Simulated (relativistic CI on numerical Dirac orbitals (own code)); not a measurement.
One change at a time: Ts⁹¹⁺

Base calculation: Dirac-Coulomb-Breit CI, separate exchange-only KLI orbitals for each configuration, model QED (radiative potential, 1s self-energy scaled to tabulated hydrogen-like ionisation energies up to Z = 110 and extrapolated), unscaled Slater integrals.

Configurations in the expansion (outside the closed core [Ne]): 3s²3p⁶3d⁸, 3s²3p⁵3d⁹, 3s²3p⁴3d¹⁰, 3s3p⁶3d⁹, 3s²3p⁶3d⁷4s, 3p⁶3d¹⁰, 3s3p⁵3d¹⁰, 3s²3p⁶3d⁷4p, 3s²3p⁶3d⁷4d, 3s²3p⁴3d⁹4s, 3s²3p⁵3d⁸4s, 3s²3p⁶3d⁶4s², 3s²3p⁶3d⁷4f, 3s²3p⁴3d⁹4p, 3s²3p⁶3d⁶4s4p, 3s²3p⁵3d⁸4p. Levels of other configurations are missing.

Variants: (1) valence Slater integrals scaled by 0.9; (2) Breit term removed. Shifts of the energy above 3s²3p⁶3d⁸ ³F4, in eV, for the lowest level and the first level of each name with at least 55 % of one term (blank where a level changes its place among those of its configuration and J or its character, or is not in the variant):

| Level | Base | Δ(1) | Δ(2) |
| --- | --- | --- | --- |
| 3s²3p⁶3d⁸ ³F4 | 0.00 | 0.00 | 0.00 |
| 3s²3p⁶3d⁸ ¹S0 | 58.20 | -4.83 | -7.80 |
| 3s²3p⁶3d⁸ ³F3 | 585.24 | +0.55 | +7.38 |
| 3s²3p⁶3d⁸ ¹G4 | 608.57 | -2.16 | +10.88 |
| 3s²3p⁶3d⁸ ³P1 | 615.30 | -1.98 | +2.84 |
| 3s²3p⁶3d⁸ ³F2 | 1183.52 | -0.15 | +15.54 |
| 3s²3p⁶3d⁸ ³P0 | 1229.94 | -4.25 | +10.73 |
| 3s²3p⁵3d⁹ ³F°4 | 1265.65 | +3.41 | +11.28 |
| 3s²3p⁵3d⁹ ³D°3 | 1313.47 | -1.16 | +10.52 |
| 3s²3p⁵3d⁹ ¹P°1 | 1334.89 | -2.97 | +7.20 |
| 3s²3p⁵3d⁹ ³P°0 | 1894.34 | -1.09 | +15.17 |
| 3s²3p⁴3d¹⁰ ³P2 | 2592.31 | -0.69 | +20.31 |
| 3s²3p⁴3d¹⁰ ¹S0 | 2631.01 | -4.39 | +17.30 |
| 3s²3p⁶3d⁷4s ⁵F4 | 4929.08 | +2.03 | +7.82 |
| 3s²3p⁶3d⁷4s ³H6 | 4950.20 | -0.95 | +15.95 |
| 3s²3p⁶3d⁷4s ¹H5 | 4955.30 | -1.31 | +14.75 |
| 3s²3p⁶3d⁷4s ³P0 | 4960.14 | -0.76 | +5.12 |
| 3s²3p⁶3d⁷4s ³F2 | 4978.98 | -2.77 | +6.15 |
| 3s²3p⁶3d⁷4s ³D1 | 5013.73 | -5.74 |  |

At this charge energies of transitions that change n are usually good to better than 1 %, and those within a shell (Δn = 0) to a few per cent.

Ionisation energy from the two ground configurations alone: base 14132.1 eV; Breit term removed 14149.2 eV.

LS names give the leading component of a level, which can be under half, so a name can repeat, a term be missing and a line seem to break the LS rules.

Time and hardware: 3 timed runs behind this took 0.49 to 0.74 s of wall time each, on one thread (processor not recorded).
